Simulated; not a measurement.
C2H6FGeN, SMILES `C=N[CH](F)[GeH3]` at its PBE0-D4/def2-TZVP geometry, where that method's forces vanish. Total charge 0; spin multiplicity 1.

```xyz
11

C    -0.7959    0.1099    1.7813
N    -0.4287   -0.7764    0.9634
C    -0.5427   -0.5253   -0.4259
F    -0.7270   -1.7253   -1.0854
Ge    1.1479    0.2939   -1.1024
H    -0.6695   -0.0708    2.8468
H    -1.2403    1.0686    1.4827
H    -1.4035    0.1098   -0.6804
H     2.3255   -0.6072   -0.7186
H     1.0485    0.4497   -2.6265
H     1.2858    1.6731   -0.4351
```

**Question.** What forces (eV/Å) does B3LYP-D4/def2-TZVPP give on these atoms? (An estimate is asked.)

**Answer.** The calculation gave: 
```
C1  -0.051  0.110  0.225
N2   0.021 -0.075  0.084
C3  -0.123  0.313  0.016
F4  -0.070 -0.366 -0.218
Ge5  0.157  0.077 -0.082
H6  -0.017  0.035 -0.062
H7   0.023 -0.056  0.028
H8   0.052 -0.043  0.013
H9   0.002  0.001 -0.001
H10  0.003  0.002 -0.005
H11  0.003  0.003  0.002
```

B3LYP here is the variant with VWN-RPA as its local correlation; programs differ in this.

Wall times of runs on this molecule (11 atoms): PBE0-D4/def2-TZVPP single point, 1.7 s; B3LYP-D4/def2-TZVPP single point, 2.7 s; PBE0-D4/def2-TZVP relaxation, 31 s. They ran on 4 threads of Intel Xeon 6975P-C. The hosts were shared with other jobs. The program was a development build.
